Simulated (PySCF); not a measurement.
Here is a job for PySCF: the NH molecule with its bond stretched far beyond equilibrium, run as a closed-shell singlet. The ground state of NH is a triplet, and a single closed-shell determinant describes neither its open-shell singlets nor a stretched bond well. The values below are those of this restricted Hartree–Fock solution, not a good description of a real state of NH.
```python
from pyscf import gto, scf

mol = gto.Mole()
mol.atom = '''
    N    -0.000000   -0.000000   -0.127957
    H     0.000000    0.000000    1.509898
'''
mol.basis = 'def2-tzvp'
mol.charge = 0
mol.spin = 0
mol.verbose = 4
mol.build()

mf = scf.RHF(mol)
mf.kernel()
```

Problem. Give the HOMO energy at the level HF/def2-TZVP (PySCF).

Solution. -12.42 eV

Problem. What is the computed total energy (HF/def2-TZVP)?

Solution. -54.7652 Eh

Problem. What number of basis functions does HF/def2-TZVP give?

Solution. 37

Problem. Predict the dipole moment from HF/def2-TZVP.

Solution. 1.22 D

Problem. Predict the Mulliken (on the basis functions themselves) charges in atom order from HF/def2-TZVP.

Solution. N1 -0.17, H2 0.17
